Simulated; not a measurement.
A geometry optimisation was started from the structure below. C3H8Ga2, drawn as CC[CH2][GaH][Ga].

```xyz
13

Ga     1.7025     0.8323     0.2423
C      0.6282    -0.7265    -0.2341
C     -0.7878    -0.6525     0.2793
C     -1.5784     0.5112    -0.2174
Ga     4.2370     0.1990     0.8134
H      1.6141     2.2071    -0.0834
H      0.6510    -0.9340    -1.3234
H      1.0558    -1.6541     0.2382
H     -0.8134    -0.7097     1.3863
H     -1.2801    -1.6066    -0.0713
H     -0.9787     1.2212    -0.8307
H     -2.4598     0.1884    -0.8222
H     -1.9904     1.1242     0.6231
```
Charge 0, spin multiplicity 1.

Problem. Where does a relaxation with PBE/def2-TZVP, restricted take it?

Solution. After 22 energy evaluations the energy has fallen by 20.9 kcal/mol and the intended bonds are there. The end point (C1): minimum.

Final geometry:
```xyz
13

Ga     1.9180     0.5063     0.3225
C      0.5235    -0.9305     0.0028
C     -0.9114    -0.5388     0.3672
C     -1.4545     0.5922    -0.5068
Ga     4.3970     0.8789    -0.7318
H      1.3875     1.5234     1.4753
H      0.5834    -1.2770    -1.0428
H      0.8671    -1.7846     0.6177
H     -0.9524    -0.2278     1.4245
H     -1.5833    -1.4131     0.2787
H     -0.8504     1.5072    -0.3847
H     -1.4314     0.3159    -1.5729
H     -2.4931     0.8479    -0.2496
```

Another start of this set ends 1.38 kcal/mol lower at this level ([CH2]1[CH2][GaH][CH2][GaH]1; C1). Bonds are judged by distance (1.2 times the sum of covalent radii, 1.32 for bridging hydrogen, 1.5 where pieces are held stiffly; atoms across a flat four-ring of two O, N, S or halogen bridges, and doubly bridged s-block atoms, are not joined).
